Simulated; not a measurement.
The iodine ion I4+, configuration [Kr] 4d10 5s2 5d1 (not the ground configuration).

Method: scalar-relativistic Kohn-Sham, r2SCAN, spin-polarised, spherical densities, finite nucleus; open shells are filled with parallel spins first (spin-orbit coupling, left out, can overturn this in heavy ions); meta-GGA in the generalised Kohn-Sham scheme; Fermi nuclear charge, rms radius 4.75 fm; computed with a radial shooting solver on a logarithmic mesh with Libxc functionals.

Energy parts (eV):
total: -193548.969
kinetic: 203165.140
electron-nucleus: -465963.793
Hartree: 74149.920
exchange-correlation: -4900.235

Orbitals (lengths in bohr, moments of r in powers of bohr; <r^-3> diverges for s and p1/2; r(max) is where P^2 peaks; r(90%) holds 90 % of the orbital's charge):
| orbital | occ. | eigenvalue (eV) | r(max) | r(90%) | <r^-3> | <1/r> |
|---|---|---|---|---|---|---|
| 1s down | 1 | -33090.79 | 0.01754 | 0.0490 | - | 56.83 |
| 1s up | 1 | -33090.79 | 0.01754 | 0.0490 | - | 56.83 |
| 2s up | 1 | -5170.636 | 0.09906 | 0.181 | - | 13.04 |
| 2s down | 1 | -5170.579 | 0.09906 | 0.181 | - | 13.04 |
| 2p up | 3 | -4642.747 | 0.07950 | 0.167 | 5774 | 12.46 |
| 2p down | 3 | -4642.704 | 0.07950 | 0.167 | 5774 | 12.46 |
| 3s up | 1 | -1088.796 | 0.2852 | 0.460 | - | 4.683 |
| 3s down | 1 | -1088.784 | 0.2852 | 0.460 | - | 4.683 |
| 3p up | 3 | -916.5946 | 0.2791 | 0.467 | 1108 | 4.446 |
| 3p down | 3 | -916.5755 | 0.2791 | 0.467 | 1108 | 4.446 |
| 3d up | 5 | -659.1192 | 0.2321 | 0.453 | 152.0 | 4.200 |
| 3d down | 5 | -659.0778 | 0.2321 | 0.453 | 152.0 | 4.200 |
| 4s up | 1 | -232.7916 | 0.6809 | 1.07 | - | 1.880 |
| 4s down | 1 | -232.7000 | 0.6810 | 1.07 | - | 1.880 |
| 4p up | 3 | -178.4844 | 0.7149 | 1.15 | 213.8 | 1.725 |
| 4p down | 3 | -178.4047 | 0.7150 | 1.15 | 213.6 | 1.725 |
| 4d up | 5 | -98.7820 | 0.7761 | 1.38 | 22.60 | 1.453 |
| 4d down | 5 | -98.6832 | 0.7763 | 1.38 | 22.61 | 1.453 |
| 5s up | 1 | -59.4300 | 1.631 | 2.55 | - | 0.7314 |
| 5s down | 1 | -58.9190 | 1.622 | 2.52 | - | 0.7412 |
| 5d up | 1 | -29.0296 | 2.392 | 3.83 | 2.687 | 0.4825 |
| 5d down | 0 | -25.2484 | 2.214 | 3.37 | 3.704 | 0.5477 |

The highest occupied level is 5d up at -29.030 eV. The spin density at the nucleus is -2.983 e/bohr^3 (1s -0.026, 2s -0.163, 3s 0.059, 4s 0.350, 5s -3.203). The electron density at the nucleus is 2.569e+05 e/bohr^3 (large components only). Spin moment in Bohr magnetons: 1. The density falls to 0.001 e/bohr^3 at r = 3.80 bohr.

Timing: the calculation behind this needed 0.26 s of wall time on one thread (processor not recorded).
